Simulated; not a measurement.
Input (wB97X/def2-TZVPD):

Input:
```yaml
crystal:
  periodic: [false, false, false]
  atoms:
    - {symbol: Cs, position_ang: [-0.00000000, -0.00000000, -1.77065809]}
    - {symbol: I, position_ang: [0.00000000, 0.00000000, 1.83747538]}
basis:
  gaussian:
    orbitals: def2-TZVPD
hamiltonian:
  xc: {name: wB97X}
```

Output:

```
WARN dft: RAYON_NUM_THREADS=1 ignored (pool sized by the plan → 1); use --threads N
Functional definition: wB97X
integrals: 0.07 GiB planned
752 factors; their error is unknown
integrals: 0.10 GiB planned
272 factors; integrals over basis functions are off by at most 2.6e-5 eV
mean field: 0.42 GiB planned
mean field evaluation 1: about -8652.2293 eV, gradient 1.4e1 eV
mean field evaluation 2: about -8652.9426 eV, gradient 1.1e1 eV
mean field evaluation 4: about -8653.1463 eV, gradient 2.5e-1 eV
mean field evaluation 8: about -8653.3035 eV, gradient 4.1e-1 eV
mean field evaluation 16: about -8653.3037 eV, gradient 2.1e-5 eV
mean field -8653.30369248 eV, -318.0030452788 hartree, gradient 2.1e-5 eV, S^2 0.000000; 0 other end points of the search recorded, 0 dependent functions left out
reference -8653.30364757 eV, -318.0030436284 hartree; 17, 17 occupied and 74, 74 virtual orbitals, 752 factors
Total energy: -8653.30364757 eV, -318.0030436284 hartree
```
